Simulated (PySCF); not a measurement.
Stepwise substitution at one centre (C SiH3-C2H5). All species are isolated molecules in the gas phase. One relaxed conformer stands for each flexible species; it need not be the lowest. Strings in code marks are SMILES.

Method: TPSSh-D3(BJ)/def2-TZVP // PBE0-D3(BJ)/def2-SVP in PySCF. All candidates: neutral, multiplicity 1. Delta-SCF ions had no search for a lower state. Excitations are Tamm–Dancoff values on a coarser integration grid. The basis has no diffuse functions, so Rydberg states are missing or too high.

```
Item                                      Result
--------------------------------------  --------
vertical ionisation energy (Delta-SCF)  10.24 eV
HOMO                                    -8.22 eV
S1 excitation (TDA)                      7.20 eV
```

Q: Identify which member has these values.
(A) `CCC(CC)(CC)CC`
(B) `CCC([SiH3])([SiH3])CC` (C–C–C–Si torsion 56°, Si–C–C–C torsion 58°)
(C) `CCC([SiH3])([SiH3])[SiH3]` (C–C–C–Si torsion 62°)
(D) `[SiH3]C([SiH3])([SiH3])[SiH3]`

A: D, `[SiH3]C([SiH3])([SiH3])[SiH3]`. The others give `CCC([SiH3])([SiH3])[SiH3]` (C–C–C–Si torsion 62°): 9.75 eV, -7.67 eV, 7.08 eV; `CCC([SiH3])([SiH3])CC` (C–C–C–Si torsion 56°, Si–C–C–C torsion 58°): 9.24 eV, -7.11 eV, 6.97 eV; `CCC(CC)(CC)CC`: 9.65 eV, -7.56 eV, 7.83 eV
